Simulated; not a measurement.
Program: an electronic-structure code.

input.yaml

```yaml
crystal:
  periodic: [false, false, false]
  atoms:
    - { symbol: W, position_ang: [-0.128078, -0.128543, -0.062342] }
    - { symbol: Cl, position_ang: [-0.044543, -0.007053, 2.229917] }
    - { symbol: F, position_ang: [1.702597, -0.179886, -0.172179] }
    - { symbol: F, position_ang: [-0.201579, 1.699602, -0.198133] }
    - { symbol: F, position_ang: [-1.970559, -0.178967, -0.009905] }
    - { symbol: F, position_ang: [-0.154922, -1.970468, 0.020151] }
    - { symbol: F, position_ang: [-0.200988, -0.229999, -1.90118] }
    - { symbol: F, position_ang: [1.952594, 1.997664, 1.410631] }
    - { symbol: H, position_ang: [1.499878, 1.55455, 2.10694] }
basis:
  gaussian: { orbitals: def2-SVP }
hamiltonian:
  xc: lda
neb:
  order_check: false
  images: 5
  f_tol: 0.05
  max_iterations: 8
  final_atoms:
    - { symbol: W, position_ang: [-0.128078, -0.128543, -0.062342] }
    - { symbol: Cl, position_ang: [-0.044543, -0.007053, 2.229917] }
    - { symbol: F, position_ang: [1.702597, -0.179886, -0.172179] }
    - { symbol: F, position_ang: [-0.201579, 1.699602, -0.198133] }
    - { symbol: F, position_ang: [-1.970559, -0.178967, -0.009905] }
    - { symbol: F, position_ang: [-0.154922, -1.970468, 0.020151] }
    - { symbol: F, position_ang: [-0.200988, -0.229999, -1.90118] }
    - { symbol: F, position_ang: [1.952594, 1.997664, 1.410631] }
    - { symbol: H, position_ang: [1.499878, 1.55455, 2.10694] }
  initial_path: idpp
```

Run as:

```bash
$ dft run input.yaml --threads 4 --pin off --max-ram 5120MiB --backend cpu --events-out ev --progress --plain --runs-dir out
```

Problem. What does the program answer?

Solution. The program refused the input.

```
Error: invalid value for `neb.final_atoms`: is identical to crystal.atoms — the two endpoints must differ for a path to exist
```

Time and hardware: the LDA/def2-SVP path search behind this (9 atoms in its input) lasted 0.02 s of wall time on 4 threads of Arm Neoverse V2. The host was shared with other jobs. The program was a development build.
